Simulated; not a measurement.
Gas-phase electronic energies from the program, PBE0-D4/def2-TZVP geometries. CCSD(T)/CBS adds triple-zeta CCSD(T) − MP2 to the extrapolated MP2 energy (def2 sets, frozen cores). DFT in def2-TZVPP. B3LYP here is the variant with VWN-RPA as its local correlation; programs differ in this. def2 core potentials past Kr. For In outer-core shells are correlated without core-valence functions, which leaves a few kJ/mol of doubt a bond. Each species was taken in one conformer, which may not be the lowest.

Reaction (redistribution): `C[SiH2][SiH](C)F` + `C[BH][InH2]` → `C[SiH](F)[InH2]` + `CB[SiH2]C`

| level | ΔE (kJ/mol) | difference from CCSD(T)/CBS |
| --- | --- | --- |
| PBE-D4 | -12.2 | 0.1 |
| r2SCAN-D4 | -12.1 | 0.2 |
| PBE0-D4 | -13.0 | -0.7 |
| B3LYP-D4 | -13.8 | -1.5 |
| ωB97X-V | -13.4 | -1.1 |
| ωB97M-V | -14.9 | -2.6 |
| B2PLYP | -13.2 | -0.9 |
| PBE | -12.6 | -0.3 |
| r2SCAN | -12.3 | 0.0 |
| PBE0 | -13.4 | -1.1 |
| B3LYP | -14.5 | -2.2 |
| HF/def2-TZVPP | -16.7 | -4.4 |
| MP2/def2-TZVPP | -10.0 | 2.3 |
| SCS-MP2/def2-TZVPP | -11.1 | 1.2 |
| CCSD/def2-TZVPP | -11.4 | 0.9 |
| CCSD(T)/def2-TZVPP | -10.7 | 1.6 |
| HF/def2-QZVPP | -16.7 | -4.4 |
| MP2/def2-QZVPP | -10.9 | 1.4 |
| SCS-MP2/def2-QZVPP | -11.8 | 0.5 |
| HF/CBS(def2) | -16.7 | -4.4 |
| MP2/CBS(def2) | -11.6 | 0.7 |
| CCSD/CBS(def2) | -13.0 | -0.7 |
| CCSD(T)/CBS | -12.3 | 0 |

Largest T1 diagnostic among the species: 0.014.

In def2-TZVPP, CCSD(T) changes the Hartree–Fock value by +6.0 kJ/mol (the triples alone add +0.7 kJ/mol) and MP2 changes it by +6.7 kJ/mol.

CCSD(T)/CBS has its own doubt, a few kJ/mol and more with outer-core shells, so smaller differences from it don't rank the levels.

Wall times of runs on species here (9 to 14 atoms): PBE-D4/def2-TZVPP single point (4 runs), 1.6 to 2.3 s each; B3LYP-D4/def2-TZVPP single point (4 runs), 3.1 to 4.1 s each; wB97X-V/def2-TZVPP single point (4 runs), 4.5 to 7.5 s each; wB97M-V/def2-TZVPP single point (4 runs), 6.5 to 11 s each; PBE0-D4/def2-TZVP relaxation (4 runs), 13 s to 1.7 min each; CCSD(T)/def2-TZVPP single point (4 runs), 62 s to 4.3 min each. They ran on 2 to 4 threads of AMD EPYC 9R45 or Arm Neoverse V2. The hosts were shared with other jobs. The program was a development build.
